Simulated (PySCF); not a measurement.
Bonds (- single, = double, # triple, : aromatic): C1#C2, C2-C3, C3-C4, C3-N5, N5-C6, N5-C7, C7=O8, C7-Si9. C1 carries H10; C3 carries H11; C4 carries H12, H13, H14; C6 carries H15, H16, H17; Si9 carries H18, H19, H20. Stereochemistry as in C#C[C@@H](C)N(C)C(=O)[SiH3].

Relativity neglected, no solvent model, one conformer, one averaged value for each set of equivalent atoms. Structure optimised with GFN2-xTB; shielding tensors at PBE0/pcSseg-1 (GIAO); PySCF.

**Question.** List the cross peaks expected in HSQC, COSY and HMBC spectra.

**Answer.** 

HSQC (one-bond C–H):
```tsv
δH	δC
6.14 (H11)	38.5 (C3)
3.17 (H15/H16/H17)	31.8 (C6)
1.63 (H10)	77.8 (C1)
1.28 (H12/H13/H14)	21.9 (C4)
```

COSY cross peaks (H two or three bonds apart, from the bond graph; peaks can be absent where the dihedral angle is near 90°):
```tsv
δH	δH
6.14 (H11)	1.28 (H12/H13/H14)
```

HMBC (two and three bonds, from the bond graph):
```tsv
δH	δC
6.14 (H11)	181.6 (C7), 89.3 (C2), 77.8 (C1), 31.8 (C6), 21.9 (C4)
4.28 (H18/H19/H20)	181.6 (C7)
3.17 (H15/H16/H17)	181.6 (C7), 38.5 (C3)
1.63 (H10)	89.3 (C2), 38.5 (C3)
1.28 (H12/H13/H14)	89.3 (C2), 38.5 (C3)
```

Scale: 1H and 13C against TMS (reference shieldings calculated alike).

Short H···H contacts in this conformer between protons four or more bonds apart (candidates for NOE cross peaks, intensity ∝ r⁻⁶): H16···H18 2.53 Å, H13···H15 2.60 Å.

Shifts are as computed. Against solution values, carbons near 30 ppm lie about +3 ppm off and those near 130 ppm about +5 ppm. Of 1309 compounds with measured shifts, 239 miss one by over three times the rms of a fit or turn the order of signals round; such compounds aren't used in these exercises.

The PBE0/pcSseg-1 NMR shielding run behind this (20 atoms in its input) took 1.7 min of wall time on one thread of Arm Neoverse N1, with a peak memory of 1 GiB. The host was shared, so the time is rough.
